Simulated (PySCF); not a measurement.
Match the calculated data to a structure.

| technique | computed result |
| --- | --- |
| NMR, other nuclei | isotropic shieldings of nuclei other than C and H, by class: 869 (1 Cl) ppm [GIAO PBE0/pcSseg-1] |
| 1H NMR | chemical shifts (computed TMS as zero) by class: 3.27 (2 H), 1.65 (1 H), 1.02 (6 H) ppm [GIAO PBE0/pcSseg-1] |
| Rotational structure | rotational constants A, B, C: 7.618, 2.171, 1.821 GHz [GFN2-xTB] |
| Dipole | 2.15 D [PBE0/pcSseg-1] |
| 13C NMR | chemical shifts (computed TMS as zero) by class: 57.7 (1 C), 36.4 (1 C), 22.2 (2 C) ppm [GIAO PBE0/pcSseg-1] |

Electronic properties: PySCF, gas phase, density fitting. Levels stand in brackets. The structure is a single GFN2-xTB conformer in the gas phase; no vibrational or solvent corrections. Each NMR value is the plain mean over a class of atoms that symmetry, rotation or inversion makes alike.

Task: Which candidate is it?
A. `CC[SiH2]CCl`
B. `CCCCCl`
C. `CC(C)CCl`
D. `CC[C@H](C)Cl`

Result: C. It is `CC(C)CCl`. Numbering: `[CH3:1][CH:2]([CH3:3])[CH2:4][Cl:5]`. Its formula, C4H9Cl, gives 0 degrees of unsaturation, so no ring and no π bond. 4 carbons fall into 3 classes; from least to most shielded: sp3 C–Cl carbon [C4] (57.7 ppm), sp3 CH carbon [C2] (36.4 ppm), methyl carbon [C1/C3] (22.2 ppm, 2 C). Hydrogen classes from least to most shielded: 2 H on an sp3 C–Cl carbon, C4 (3.27 ppm, a mean of values up to 0.6 ppm apart in this geometry), 1 H on an sp3 CH carbon, C2 (1.65 ppm), 6 H on 2 methyl carbons, C1/C3 (1.02 ppm, a mean of values up to 1.7 ppm apart in this geometry). The other shieldings belong to: 869 ppm, alkyl chlorine [Cl5]. The optimised geometry has point group C1 and is an asymmetric top.

The others, at the same levels:
- `CC[C@H](C)Cl` fails: it has 4 carbon classes against 3; its computed 13C shifts are 66.3 (1 C), 38.0 (1 C), 29.1 (1 C), 14.9 (1 C) ppm, 1H shifts are 3.66 (1 H), 1.62 (1 H), 1.51 (3 H), 1.42 (1 H), 1.21 (3 H) ppm and rotational constant A is 4.649 GHz (against 7.618 GHz).
- `CCCCCl` fails: it has 4 carbon classes against 3; its computed 13C shifts are 50.6 (1 C), 41.7 (1 C), 25.6 (1 C), 16.7 (1 C) ppm, 1H shifts are 3.45 (2 H), 1.64 (2 H), 1.18 (2 H), 1.08 (3 H) ppm and rotational constant A is 16.834 GHz (against 7.618 GHz).
- `CC[SiH2]CCl` fails: it has 3 carbons where the 13C data count 4; its computed 13C shifts are 31.3 (1 C), 10.5 (1 C), 4.9 (1 C) ppm, 1H shifts are 4.11 (2 H), 2.97 (2 H), 1.14 (3 H), 1.06 (2 H) ppm and rotational constant A is 5.869 GHz (against 7.618 GHz).

Each candidate is one conformer, not necessarily the lowest. Dipoles, sizes and rotational constants follow the conformer. The torsions of the flexible species, by atom-mapped SMILES:
- `[CH3:1][CH:2]([CH3:3])[CH2:4][Cl:5]`: C1–C2–C4–Cl5 65°
- `[CH3:1][CH2:2][C@H:3]([CH3:4])[Cl:5]`: C1–C2–C3–C4 -176°
- `[CH3:1][CH2:2][CH2:3][CH2:4][Cl:5]`: C1–C2–C3–C4 180°, C2–C3–C4–Cl5 180°
- `[CH3:1][CH2:2][SiH2:3][CH2:4][Cl:5]`: C1–C2–Si3–C4 180°, C2–Si3–C4–Cl5 -60°

Run times: 6 timed runs behind this (inputs of 14 atoms) took 9.2 to 33 s of wall time each (median 15 s), on one thread of Arm Neoverse N1 (where recorded). Some hosts were shared with other jobs.
